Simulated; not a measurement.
A geometry optimisation was started from the structure below. WF5 (intended: SMILES [F][W]([F])([F])([F])[F]), every atom displaced at random, sigma 0.20 A.

```xyz
6

W     -0.0711    -0.4093    -0.1694
F      0.7482    -0.9365     1.6990
F     -1.0609     0.3128    -1.3389
F      0.5052     1.7569     0.4460
F      0.9162     0.1862    -1.4041
F     -1.0375    -0.9101     0.7673
```
Charge 0, spin multiplicity 2.

The numbers are results of PBE/def2-TZVP with def2 ECPs, unrestricted, not measurements.

After 23 energy evaluations the energy has fallen by 267.8 kcal/mol and the intended bonds are there. The end point (C2v): minimum.

Final geometry:
```xyz
6

W     -0.0381    -0.0340     0.0184
F      1.1713    -0.6715     1.3483
F     -1.2491     0.6020    -1.3107
F      0.2355     1.7019     0.6009
F      1.2061    -0.4171    -1.2979
F     -1.3255    -1.1812     0.6408
```

At the end point <S²> = 0.75. Spin–orbit coupling is left out, which matters for heavy atoms. The multiplicity was held at 2; other spin states were not compared, and one may lie lower. Bonds are judged by distance (1.2 times the sum of covalent radii, 1.32 for bridging hydrogen, 1.5 where pieces are held stiffly; atoms across a flat four-ring of two O, N, S or halogen bridges, and doubly bridged s-block atoms, are not joined).

The first relaxation and Hessian took about 8 core-minutes (a rough figure).
